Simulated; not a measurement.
The geometry has C3v symmetry (within 0.05 Å) and had no frequency check at the DFT level, so a distortion to lower symmetry isn't ruled out.

Species: As7Ga7H20 rod of 2 cages (charge 0, multiplicity 1).

Calculation: PBE-D3(BJ)/def2-SVP. No frequencies were computed at this level.

Input:
```yaml
crystal:
  periodic: [false, false, false]
  atoms:
    - { symbol: Ga, position_ang: [2.103971, -0.822652, -0.817114] }
    - { symbol: As, position_ang: [0.577274, -2.271019, 0.584303] }
    - { symbol: As, position_ang: [0.58511, 0.583898, -2.269932] }
    - { symbol: As, position_ang: [3.501987, 0.831594, 0.842813] }
    - { symbol: Ga, position_ang: [-0.876925, -3.884299, -0.883706] }
    - { symbol: Ga, position_ang: [-0.879219, -0.87219, -3.884116] }
    - { symbol: Ga, position_ang: [-0.828765, -0.814542, 2.10137] }
    - { symbol: Ga, position_ang: [-0.811177, 2.115879, -0.820265] }
    - { symbol: Ga, position_ang: [2.516372, 2.511066, 2.524731] }
    - { symbol: As, position_ang: [-2.132274, -2.131588, -2.134791] }
    - { symbol: As, position_ang: [-2.272418, 0.590243, 0.573301] }
    - { symbol: As, position_ang: [0.826829, 0.837524, 3.50839] }
    - { symbol: As, position_ang: [0.842427, 3.503839, 0.835152] }
    - { symbol: Ga, position_ang: [-3.884376, -0.888149, -0.87006] }
    - { symbol: H, position_ang: [3.338268, -1.547383, -1.540242] }
    - { symbol: H, position_ang: [1.556989, -2.897838, 1.567538] }
    - { symbol: H, position_ang: [1.570888, 1.558358, -2.900643] }
    - { symbol: H, position_ang: [4.58681, 0.066539, 1.554628] }
    - { symbol: H, position_ang: [4.535417, 1.583564, 0.045456] }
    - { symbol: H, position_ang: [0.165845, -4.683233, -1.753009] }
    - { symbol: H, position_ang: [-1.746207, -4.695717, 0.148991] }
    - { symbol: H, position_ang: [0.15559, -1.740769, -4.693538] }
    - { symbol: H, position_ang: [-1.750077, 0.168409, -4.684425] }
    - { symbol: H, position_ang: [-1.556813, -1.539574, 3.332522] }
    - { symbol: H, position_ang: [-1.536848, 3.344859, -1.550671] }
    - { symbol: H, position_ang: [3.436481, 3.440758, 3.446175] }
    - { symbol: H, position_ang: [-2.997402, -2.998056, -3.002889] }
    - { symbol: H, position_ang: [-2.902796, 1.56715, 1.556851] }
    - { symbol: H, position_ang: [0.063134, 1.54856, 4.59464] }
    - { symbol: H, position_ang: [1.573284, 0.033008, 4.540234] }
    - { symbol: H, position_ang: [0.074285, 4.593695, 1.53569] }
    - { symbol: H, position_ang: [1.591919, 4.531248, 0.027848] }
    - { symbol: H, position_ang: [-4.709784, 0.135604, -1.736585] }
    - { symbol: H, position_ang: [-4.669225, -1.763203, 0.178686] }
basis:
  gaussian: { orbitals: def2-svp }
hamiltonian:
  xc: pbe
  dispersion: d3bj
relax:
  max_steps: 150
  f_tol: 0.02
scf:
  lower_state_search: "off"
```

Output:

```
Functional definition: PBE
these checks for a lower state are left out or cut short: stability, starts, cluster_reference, orbital_swaps, neighbouring_geometries, increment
6186 factors; their error is unknown
mean field evaluation 1: about -792639.5006 eV, gradient 8.5e1 eV
mean field evaluation 2: about -792627.6357 eV, gradient 1.2e2 eV
mean field evaluation 4: about -792649.2231 eV, gradient 8.3e0 eV
mean field evaluation 8: about -792649.4076 eV, gradient 7.6e-1 eV
mean field evaluation 16: about -792649.0241 eV, gradient 3.9e-4 eV
mean field -792649.02407872 eV, -29129.3143580875 hartree, gradient 5.2e-6 eV, S^2 0.000000; 0 other end points of the search recorded, 0 dependent functions left out
reference -792649.02416771 eV, -29129.3143613579 hartree; 234, 234 occupied and 314, 314 virtual orbitals, 6186 factors
relax step   1: F+E_penalty+E_count = -792650.91363003 eV  Δ(F+E_penalty+E_count) = +0.000e0 eV  max|allowed force component| = 8.270e-1 eV/Å  Δτ_max = 0.0000 Å  (20 SCF iters, accepted)
these checks for a lower state are left out or cut short: stability, starts, cluster_reference, orbital_swaps, neighbouring_geometries, increment
6186 factors; their error is unknown
mean field -792649.49421486 eV, -29129.3316352717 hartree, gradient 1.8e-6 eV, S^2 0.000000; 0 other end points of the search recorded, 0 dependent functions left out
reference -792649.49430248 eV, -29129.3316384918 hartree; 234, 234 occupied and 314, 314 virtual orbitals, 6186 factors
relax step   2: F+E_penalty+E_count = -792651.48106927 eV  Δ(F+E_penalty+E_count) = -5.674e-1 eV  max|allowed force component| = 2.526e-1 eV/Å  Δτ_max = 0.1999 Å  (20 SCF iters, accepted)
these checks for a lower state are left out or cut short: stability, starts, cluster_reference, orbital_swaps, neighbouring_geometries, increment
6186 factors; their error is unknown
mean field evaluation 32: about -792649.9454 eV, gradient 1.7e-1 eV
mean field -792649.54954620 eV, -29129.3336686613 hartree, gradient 2.3e-6 eV, S^2 0.000000; 0 other end points of the search recorded, 0 dependent functions left out
reference -792649.54963278 eV, -29129.3336718430 hartree; 234, 234 occupied and 314, 314 virtual orbitals, 6186 factors
relax step   3: F+E_penalty+E_count = -792651.56359814 eV  Δ(F+E_penalty+E_count) = -8.253e-2 eV  max|allowed force component| = 1.007e-1 eV/Å  Δτ_max = 0.1404 Å  (19 SCF iters, accepted)
these checks for a lower state are left out or cut short: stability, starts, cluster_reference, orbital_swaps, neighbouring_geometries, increment
6186 factors; their error is unknown
mean field -792649.56348631 eV, -29129.3341809508 hartree, gradient 2.1e-6 eV, S^2 0.000000; 0 other end points of the search recorded, 0 dependent functions left out
reference -792649.56357298 eV, -29129.3341841356 hartree; 234, 234 occupied and 314, 314 virtual orbitals, 6186 factors
relax step   4: F+E_penalty+E_count = -792651.58096227 eV  Δ(F+E_penalty+E_count) = -1.736e-2 eV  max|allowed force component| = 5.131e-2 eV/Å  Δτ_max = 0.0394 Å  (20 SCF iters, accepted)
these checks for a lower state are left out or cut short: stability, starts, cluster_reference, orbital_swaps, neighbouring_geometries, increment
6186 factors; their error is unknown
mean field -792649.56977066 eV, -29129.3344118962 hartree, gradient 9.2e-7 eV, S^2 0.000000; 0 other end points of the search recorded, 0 dependent functions left out
reference -792649.56985726 eV, -29129.3344150790 hartree; 234, 234 occupied and 314, 314 virtual orbitals, 6186 factors
relax step   5: F+E_penalty+E_count = -792651.58548362 eV  Δ(F+E_penalty+E_count) = -4.521e-3 eV  max|allowed force component| = 3.996e-2 eV/Å  Δτ_max = 0.0652 Å  (19 SCF iters, accepted)
these checks for a lower state are left out or cut short: stability, starts, cluster_reference, orbital_swaps, neighbouring_geometries, increment
6186 factors; their error is unknown
mean field -792649.57262592 eV, -29129.3345168253 hartree, gradient 1.6e-6 eV, S^2 0.000000; 0 other end points of the search recorded, 0 dependent functions left out
reference -792649.57271251 eV, -29129.3345200074 hartree; 234, 234 occupied and 314, 314 virtual orbitals, 6186 factors
relax step   6: F+E_penalty+E_count = -792651.58876369 eV  Δ(F+E_penalty+E_count) = -3.280e-3 eV  max|allowed force component| = 7.786e-3 eV/Å  Δτ_max = 0.0276 Å  (20 SCF iters, accepted)
Total energy: -792651.58885028 eV, -29129.4086117036 hartree
Atom 0 at     2.121181    -0.825073    -0.819406 Å, force     0.000679     0.004116     0.003018 eV/Å
Atom 1 at     0.616340    -2.128112     0.621557 Å, force    -0.001784     0.001386    -0.001592 eV/Å
Atom 2 at     0.621843     0.617892    -2.127510 Å, force    -0.001653    -0.002096     0.001604 eV/Å
Atom 3 at     3.415439     0.734711     0.731295 Å, force    -0.003668    -0.006304    -0.006548 eV/Å
Atom 4 at    -0.769337    -3.772619    -0.776575 Å, force     0.004317     0.001998     0.004763 eV/Å
Atom 5 at    -0.774269    -0.768686    -3.772871 Å, force     0.004305     0.004239     0.002297 eV/Å
Atom 6 at    -0.826627    -0.819477     2.120270 Å, force     0.004303     0.002948     0.000164 eV/Å
Atom 7 at    -0.820159     2.122481    -0.824815 Å, force     0.003663     0.000566     0.003401 eV/Å
Atom 8 at     2.302626     2.301780     2.303262 Å, force    -0.002209    -0.001978    -0.002266 eV/Å
Atom 9 at    -2.048195    -2.048130    -2.049439 Å, force     0.001644     0.001562     0.000881 eV/Å
Atom 10 at    -2.129349     0.622887     0.616353 Å, force     0.001337    -0.002076    -0.001349 eV/Å
Atom 11 at     0.734255     0.729834     3.414137 Å, force    -0.006199    -0.006481    -0.004957 eV/Å
Atom 12 at     0.738174     3.414810     0.728783 Å, force    -0.006363    -0.004492    -0.006379 eV/Å
Atom 13 at    -3.772801    -0.777400    -0.768413 Å, force     0.001707     0.004229     0.004097 eV/Å
Atom 14 at     3.224898    -1.621590    -1.613207 Å, force     0.000900     0.000358     0.000304 eV/Å
Atom 15 at     1.547962    -2.898614     1.557585 Å, force    -0.000135    -0.001030    -0.000657 eV/Å
Atom 16 at     1.557173     1.550244    -2.897927 Å, force    -0.000083     0.000115    -0.001187 eV/Å
Atom 17 at     4.438141    -0.030553     1.568394 Å, force     0.000430    -0.002554     0.001234 eV/Å
Atom 18 at     4.419170     1.582407    -0.047345 Å, force     0.001207     0.000420    -0.001571 eV/Å
Atom 19 at     0.295261    -4.491999    -1.697118 Å, force    -0.001069    -0.001321    -0.000520 eV/Å
Atom 20 at    -1.689540    -4.503968     0.279983 Å, force    -0.000482    -0.001440    -0.000707 eV/Å
Atom 21 at     0.283269    -1.688397    -4.503416 Å, force    -0.000830    -0.000675    -0.001303 eV/Å
Atom 22 at    -1.694683     0.295542    -4.492958 Å, force    -0.000788    -0.001060    -0.001260 eV/Å
Atom 23 at    -1.623844    -1.612921     3.223721 Å, force     0.000408     0.000337     0.001229 eV/Å
Atom 24 at    -1.612273     3.227224    -1.621586 Å, force    -0.000035     0.000820     0.000274 eV/Å
Atom 25 at     3.208992     3.208674     3.211784 Å, force     0.007786     0.007741     0.007711 eV/Å
Atom 26 at    -2.931156    -2.931027    -2.933123 Å, force    -0.001921    -0.001830    -0.001729 eV/Å
Atom 27 at    -2.900723     1.557315     1.548832 Å, force    -0.000789    -0.000609    -0.000362 eV/Å
Atom 28 at    -0.030547     1.566168     4.437766 Å, force    -0.001953     0.002062     0.000734 eV/Å
Atom 29 at     1.581285    -0.050561     4.417012 Å, force     0.001178    -0.000942     0.001587 eV/Å
Atom 30 at    -0.026505     4.440566     1.562637 Å, force    -0.002487     0.000470     0.001705 eV/Å
Atom 31 at     1.589269     4.415424    -0.050140 Å, force     0.000567     0.001624    -0.001139 eV/Å
Atom 32 at    -4.508811     0.276789    -1.687556 Å, force    -0.000498    -0.000132    -0.000375 eV/Å
Atom 33 at    -4.487885    -1.700041     0.297364 Å, force    -0.001486     0.000029    -0.001104 eV/Å
Dipole moment:     1.285601     1.285491     1.284672 e Å
Checks for a lower state left out: stability, starts, cluster_reference, orbital_swaps, neighbouring_geometries, increment
```

Cost: very roughly 14 core-minutes.
